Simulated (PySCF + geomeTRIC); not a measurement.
Species: C$_{2}$H$_{7}$NO, SMILES `C[C@@H](N)O` (charge 0, multiplicity 1).

Give a relaxed geometry from B3LYP-D3(BJ)/def2-TZVP (PySCF + geomeTRIC).

This is not unique; one that fits is the end point of this relaxation, one of several conformers (outside a Z-matrix the atoms follow the SMILES, hydrogens last).
Bonds (Å): C1–C2 1.520, C1–H5 1.090, C1–H6 1.092, C1–H7 1.092, C2–N3 1.431, C2–O4 1.444, C2–H8 1.097, N3–H9 1.013, N3–H10 1.015, O4–H11 0.965. Bond angles (°): C2–C1–H5 110.4, C2–C1–H6 110.9, C2–C1–H7 109.9, H5–C1–H6 108.5, H5–C1–H7 108.9, H6–C1–H7 108.1, C1–C2–N3 110.7, C1–C2–O4 110.8, C1–C2–H8 109.9, N3–C2–O4 109.4, N3–C2–H8 107.5, O4–C2–H8 108.4, C2–N3–H9 110.5, C2–N3–H10 110.2, H9–N3–H10 107.6, C2–O4–H11 109.0.
